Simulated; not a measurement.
The gradient vanishes at this geometry of BFH (charge +1), reached from a start meant as [BFH]+.

```xyz
3

B      1.4460     0.0320     0.0161
F     -0.2263    -0.0049    -0.0025
H     -1.2197    -0.0271    -0.0136
```
Charge +1, spin multiplicity 1.

A frequency calculation with PBE/6-31G, restricted as run follows. What does it show?

Saddle of order 2, 167i, 167i cm⁻¹. Modes (cm⁻¹): 167i, 167i, 503, 3155. The lowest imaginary mode moves mainly H3. Stepping along it and relaxing lowers the energy by 0.13 kcal/mol: the bonds are kept (that point against this one: sorted bond angles differing by up to 28°), and the point group is then Cs (minimum). Another start of this set ends 71.7 kcal/mol lower than the final point (the intended structure, bonds B1–F2, B1–H3; C∞v).
